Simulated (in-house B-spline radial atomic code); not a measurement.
**Po8+: [Xe] 4f14 5d8**

All numbers are computed (Dirac-Kohn-Sham BLYP, spherical fractional occupations; Fermi nucleus of rms radius 5.5628 fm) with an all-electron radial atomic-structure program (B-spline basis), not measured.

Screening seen three ways: the hydrogenic charge with the same mean radius, Z_r = [3n² - l(l+1)]/(2<r>), the one with the same energy, Z_e = n√(-2ε), and Slater's rules. Values are occupation-weighted means over j. An effective charge above Z reflects the relativistic contraction of the inner shells.

```json
{"shell": "1s", "electrons": "2", "ε (eV)": "-93159", "<r> (bohr)": "0.01554", "Z_r": "96.52", "Z_e": "82.75", "Slater": "83.70"}
{"shell": "2s", "electrons": "2", "ε (eV)": "-16894", "<r> (bohr)": "0.06468", "Z_r": "92.77", "Z_e": "70.48", "Slater": "79.85"}
{"shell": "2p", "electrons": "6", "ε (eV)": "-14615", "<r> (bohr)": "0.05902", "Z_r": "84.72", "Z_e": "65.55", "Slater": "79.85"}
{"shell": "3s", "electrons": "2", "ε (eV)": "-4186", "<r> (bohr)": "0.1681", "Z_r": "80.29", "Z_e": "52.62", "Slater": "72.75"}
{"shell": "3p", "electrons": "6", "ε (eV)": "-3525.8", "<r> (bohr)": "0.1698", "Z_r": "73.62", "Z_e": "48.29", "Slater": "72.75"}
{"shell": "3d", "electrons": "10", "ε (eV)": "-2791.3", "<r> (bohr)": "0.1551", "Z_r": "67.70", "Z_e": "42.97", "Slater": "62.85"}
{"shell": "4s", "electrons": "2", "ε (eV)": "-1060.2", "<r> (bohr)": "0.3699", "Z_r": "64.88", "Z_e": "35.31", "Slater": "56.25"}
{"shell": "4p", "electrons": "6", "ε (eV)": "-840.81", "<r> (bohr)": "0.3935", "Z_r": "58.45", "Z_e": "31.44", "Slater": "56.25"}
{"shell": "4d", "electrons": "10", "ε (eV)": "-571.05", "<r> (bohr)": "0.4142", "Z_r": "50.70", "Z_e": "25.91", "Slater": "44.85"}
{"shell": "4f", "electrons": "14", "ε (eV)": "-285.82", "<r> (bohr)": "0.4282", "Z_r": "42.04", "Z_e": "18.33", "Slater": "33.45"}
{"shell": "5s", "electrons": "2", "ε (eV)": "-281.99", "<r> (bohr)": "0.8023", "Z_r": "46.74", "Z_e": "22.76", "Slater": "26.35"}
{"shell": "5p", "electrons": "6", "ε (eV)": "-217.36", "<r> (bohr)": "0.8994", "Z_r": "40.58", "Z_e": "19.98", "Slater": "26.35"}
{"shell": "5d", "electrons": "8", "ε (eV)": "-138.85", "<r> (bohr)": "1.09", "Z_r": "31.66", "Z_e": "15.97", "Slater": "13.55"}
```

The least bound orbital is 5d5/2 at -137.2 eV, and it is also the most diffuse (<r> = 1.101 bohr).

Spin-orbit splittings of the orbital energies (j = l + 1/2 above j = l - 1/2 when positive): 2p 2457 eV, 3p 552 eV, 3d 116.6 eV, 4p 137.1 eV, 4d 25.6 eV, 4f 6.007 eV, 5p 28.32 eV, 5d 4.038 eV.

For the 1s electron the small component carries 10.3 % of the norm, the zero-frequency Breit interaction raises the level by 373.1 eV, self-energy by 244.7 eV, and vacuum polarisation lowers it by 53.84 eV.

Timing: the calculation behind this took 3.2 s on one thread (processor not recorded).
